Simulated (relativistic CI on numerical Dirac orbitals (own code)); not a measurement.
**Energy levels of Lr¹¹⁺**

These numbers are calculated, not measured: Dirac-Coulomb-Breit CI, separate exchange-only KLI orbitals for each configuration, QED by a radiative potential, unscaled Slater integrals (own radial code, finite nucleus).

CI space (outside the closed core [Xe] 4f14 5d10): 5f6 6s2 6p6, 5f8 6s2 6p4, 5f8 6s 6p5, 5f8 6p6, 5f7 6s 6p6, 5f5 6s2 6p6 7s, 5f4 6s2 6p6 7s2, 5f5 6s2 6p6 8s. Levels of other configurations are missing.

| No. | Configuration | Term | J | E (eV) | % | Next component (%) | Lifetime (s) |
| --- | --- | --- | --- | --- | --- | --- | --- |
| 41 | 5f8 6s2 6p4 | 5I | 7 | 6.0254 | 18 | 13 7H | 3.39e-03 |
| 42 | 5f8 6s2 6p4 | 5D | 4 | 6.0767 | 15 | 10 3F | 1.84e-03 |
| 43 | 5f8 6s2 6p4 | 5F | 3 | 6.1301 | 20 | 16 7F | 4.40e-03 |
| 44 | 5f8 6s2 6p4 | 5H | 7 | 6.1520 | 23 | 14 5I | 3.18e-03 |
| 45 | 5f8 6s2 6p4 | 5I | 8 | 6.2175 | 22 | 15 5K | 3.01e-03 |
| 46 | 5f8 6s2 6p4 | 7F | 1 | 6.2232 | 23 | 23 5F | 1.05e-02 |
| 47 | 5f8 6s2 6p4 | 5I | 4 | 6.3125 | 13 | 10 7G | 4.43e-03 |
| 48 | 5f8 6s2 6p4 | 5K | 9 | 6.3282 | 30 | 17 5L | 1.99e-01 |
| 49 | 5f8 6s2 6p4 | 5F | 3 | 6.4141 | 13 | 11 7D | 3.27e-03 |
| 50 | 5f8 6s2 6p4 | 5K | 8 | 6.5315 | 22 | 18 7K | 5.67e-02 |
| 51 | 5f8 6s2 6p4 | 5F | 2 | 6.5588 | 16 | 14 7F | 5.51e-03 |
| 52 | 5f8 6s2 6p4 | 5L | 10 | 6.6256 | 34 | 18 3M | 6.56e-01 |
| 53 | 5f8 6s2 6p4 | 7G | 5 | 6.6309 | 16 | 14 5G | 2.27e-03 |
| 54 | 5f8 6s2 6p4 | 5G | 4 | 6.6890 | 13 | 12 5D | 2.71e-03 |
| 55 | 5f8 6s2 6p4 | 7F | 5 | 6.8278 | 14 | 12 5G | 3.49e-03 |
| 56 | 5f8 6s2 6p4 | 5D | 0 | 6.8410 | 39 | 38 7F | 1.94e-02 |
| 57 | 5f8 6s2 6p4 | 5H | 7 | 6.8421 | 19 | 15 7G | 2.03e-03 |
| 58 | 5f8 6s2 6p4 | 7F | 6 | 6.8437 | 14 | 13 5G | 1.00e-02 |
| 59 | 5f8 6s2 6p4 | 5K | 9 | 6.9008 | 23 | 22 7I | 2.48e-02 |
| 60 | 5f8 6s2 6p4 | 5I | 8 | 6.9156 | 25 | 13 7H | 6.29e-03 |
| 61 | 5f8 6s2 6p4 | 5M | 11 | 6.9743 | 40 | 29 7L | 4.06e+00 |
| 62 | 5f8 6s2 6p4 | 7F | 3 | 6.9782 | 18 | 11 5D | 2.81e-03 |
| 63 | 5f8 6s2 6p4 | 7K | 6 | 6.9925 | 12 | 11 7G | 2.50e-03 |
| 64 | 5f8 6s2 6p4 | 7F | 1 | 7.0190 | 31 | 24 5D | 6.92e-03 |
| 65 | 5f8 6s2 6p4 | 7F | 5 | 7.0313 | 19 | 12 5G | 3.35e-03 |
| 66 | 5f8 6s2 6p4 | 5D | 4 | 7.0858 | 17 | 10 5H | 1.47e-03 |
| 67 | 5f8 6s2 6p4 | 7F | 4 | 7.2097 | 16 | 14 7D | 3.66e-03 |
| 68 | 5f8 6s2 6p4 | 5F | 5 | 7.2417 | 12 | 11 5I | 3.71e-03 |
| 69 | 5f8 6s2 6p4 | 5P | 3 | 7.2735 | 14 | 11 5D | 1.75e-03 |
| 70 | 5f8 6s2 6p4 | 5G | 2 | 7.2800 | 14 | 11 3P | 1.61e-03 |

Energies count from the lowest computed level; lifetimes are radiative, by E1, M1, E2, M2 decay to levels of this space only.

The mean weight of the leading LS term, summed over parents, in these 30 levels is 20 %, and that of the leading jj configuration (from the same eigenvectors) 60 %, so jj coupling describes them better and the LS labels are nominal.

At this charge energies of transitions that change n are usually good to better than 1 %, and those within a shell (Δn = 0) to a few per cent. Terms inside the open d or f shell come out 10 to 20 % too wide with unscaled integrals. Levels and lines within the n = 5 or 6 shells can be off by up to 10 % or somewhat more, and those that change n by about 2 %, since core polarisation is missing. The computed lowest level isn't the tabulated ground level, which NIST ASD gives as 5f6 7F0.

LS names give the leading component of a level, which can be under half, so a name can repeat, a term be missing and a line seem to break the LS rules.

Cost: the calculation behind this took 36 s of wall time on one thread (processor not recorded).
